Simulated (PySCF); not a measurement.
Gas-phase XPS of `CC(C)(C)CCC(=O)F`, computed

Compound: C₇H₁₃FO.
Numbering: `[CH3:1][C:2]([CH3:3])([CH3:4])[CH2:5][CH2:6][C:7](=[O:8])[F:9]`

Theory: delta-SCF UKS SCAN, pcX-2 on the ionised atom, pcseg-1 elsewhere, spin-free X2C (PySCF). Each binding energy is the total energy of the core-ionised species, with the hole localised on one atom, minus that of the ground state; both are solved self-consistently, so orbital relaxation is included.

Task: Give the core binding energies atom by atom.

Result: 
| atom(s) | environment | level | binding energy (eV) | above the level's lowest (eV) | count |
| --- | --- | --- | --- | --- | --- |
| C1/C3/C4 | methyl carbon | C 1s | 290.53 | 0.00 | 3 |
| C5 | chain CH2 carbon | C 1s | 290.73 | +0.20 | 1 |
| C2 | quaternary sp3 carbon | C 1s | 290.76 | +0.23 | 1 |
| C6 | sp3 carbon next to a carbonyl | C 1s | 291.58 | +1.05 | 1 |
| C7 | acyl halide carbon | C 1s | 295.71 | +5.18 | 1 |
| O8 | carbonyl oxygen | O 1s | 538.61 | 0.00 | 1 |
| F9 | acyl fluorine | F 1s | 693.27 | 0.00 | 1 |

The listed C 1s values span 5.18 eV, from C1/C3/C4 (bonded to C and 3 H) to C7 (bonded to F, O (double bond) and C). The values 290.73 and 290.76 eV lie too close for their order to be trusted.

Task: Which effective nuclear charge Zeff reproduces each element's mean 1s value in the hydrogen-like formula E = 13.606 eV × Zeff²?

Result: C (Z = 6): mean 291.5 eV, Zeff = 4.63, Z − Zeff = 1.37; O (Z = 8): mean 538.6 eV, Zeff = 6.29, Z − Zeff = 1.71; F (Z = 9): mean 693.3 eV, Zeff = 7.14, Z − Zeff = 1.86. Means run over the listed sites, weighted by atom count.

Task: Which photon wavelength matches the F 1s of F9 threshold?

Result: λ = hc/E = 12398.42 eV Å / 693.27 eV = 17.884 Å.

One atom of each set of topologically equivalent atoms was ionised and stands for the set; in this conformer not all members are related by symmetry, and their own values weren't computed. Geometry: PBE0-D3(BJ)/def2-SVP, one conformer, isolated molecule.

Time: 2.3 min of wall time; peak memory 0.71 GiB. Hardware: one thread of an Arm Neoverse V2, shared host with 32 logical CPUs at a one-minute load of 8.7.

Shape of the structure used: `[CH3:1][C:2]([CH3:3])([CH3:4])[CH2:5][CH2:6][C:7](=[O:8])[F:9]`: C1–C2–C5–C6 68°, C2–C5–C6–C7 87°, C5–C6–C7–O8 19°.
